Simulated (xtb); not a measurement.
C3H9GeO3, doublet, at a GFN2-xTB geometry, atoms displaced at random by about 0.06 Å a coordinate; GFN2-xTB (xtb 6.7.1).

A correct input:

The xtb input:
```
$ xtb mol.xyz --gfn 2 --chrg 0 --uhf 1 --opt --json

# file mol.xyz
16

C     -0.63593827     2.72878507    -0.43932608
O      0.35761867     1.73761200    -0.01910797
Ge    -0.10298240    -0.04724954     0.53296111
O      1.22304800    -0.88943464    -0.07204146
C      2.59255183    -0.69898994    -0.02692241
O     -1.56553146    -0.54436593    -0.49971690
C     -1.74616661    -1.92898377    -0.78203761
H     -1.55090754     2.27171018    -0.99138785
H     -0.87557132     3.26728567     0.35132190
H     -0.04230722     3.31559371    -1.06968440
H      2.81993208     0.36647034    -0.27956502
H      3.19380877    -0.94250994     0.77999096
H      3.22445837    -1.34209168    -0.77161380
H     -2.47367909    -2.41674127    -0.15832561
H     -2.34564474    -1.83739280    -1.73641409
H     -0.91357349    -2.59017935    -0.99261600
```

It converges to -25.15867 Eh.

Edit:
```diff
-$ xtb mol.xyz --gfn 2 --chrg 0 --uhf 1 --opt --json
+$ xtb mol.xyz --gfn 3 --chrg 0 --uhf 1 --opt --json
```

What does the program do after this edit?

--gfn 3 names no method. The program accepts it and gives the same energy as the correct input, -25.15867 Eh, so here the slip does no harm.

Edit:
```diff
-$ xtb mol.xyz --gfn 2 --chrg 0 --uhf 1 --opt --json
+$ xtb mol.xyz --gfn 2 --chrg 0 --uhf 1 --opt --solvent --json
```

What does the program do after this edit?

An option is misspelt. The program ignores the option; the run is otherwise unchanged.

Edit:
```diff
-$ xtb mol.xyz --gfn 2 --chrg 0 --uhf 1 --opt --json
+$ xtb mol.xyz --gfn 2 --chrg 0 --uhf 1 --opt --cycles 2 --json
```

What happens when this is run?

--cycles 2 stops the optimiser early. The run doesn't converge: `*** FAILED TO CONVERGE GEOMETRY OPTIMIZATION IN 2 ITERATIONS ***`.
